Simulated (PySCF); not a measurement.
## PBE beside CCSD(T) along the halogens: bonds to At

PBE and CCSD(T) in PySCF with def2-TZVPP on every atom (core potentials on I, At), for the lowest determinant that a PBE0 search found; no spin–orbit coupling.

```tsv
molecule	state (unpaired electrons)	PBE Re (Å)	PBE ωe (cm⁻¹)	PBE De (eV)	CCSD(T) Re (Å)	CCSD(T) ωe (cm⁻¹)	CCSD(T) De (eV)
AtF	singlet (closed shell)	2.031	553	3.30	?	?	?
AtCl	singlet (closed shell)	2.435	346	2.58	2.426	356	2.14
AtI	singlet (closed shell)	2.778	183	2.13	2.771	186	1.76
At2	singlet (closed shell)	2.866	154	2.04	2.858	156	1.70
```

**Question.** Estimate the CCSD(T) values of AtF by adding the mean shift from PBE to CCSD(T) of the other rows, and compare with the calculation.

**Answer.** The mean shifts are -0.8 pm, +5 cm⁻¹ and -0.38 eV, which give 2.023 Å, 558 cm⁻¹ and 2.92 eV. CCSD(T)/def2-TZVPP gives Re = 2.008 Å, ωe = 577 cm⁻¹, De = 2.68 eV.

**Question.** What are the mean differences of PBE from CCSD(T) over the whole series?

**Answer.** Re +1.2 pm, ωe -10 cm⁻¹, De +0.44 eV.

In a basis of this size CCSD(T) is itself not converged; it tends to give bonds that are too long and too weak.

Correlated steps freeze the inner cores (5 to 9 orbitals); shallow outer-core shells are correlated. Spin–orbit coupling is left out, which matters for elements this heavy, above all for dissociation energies. Where the molecule has an RHF reference, its open-shell atoms are computed with UHF.
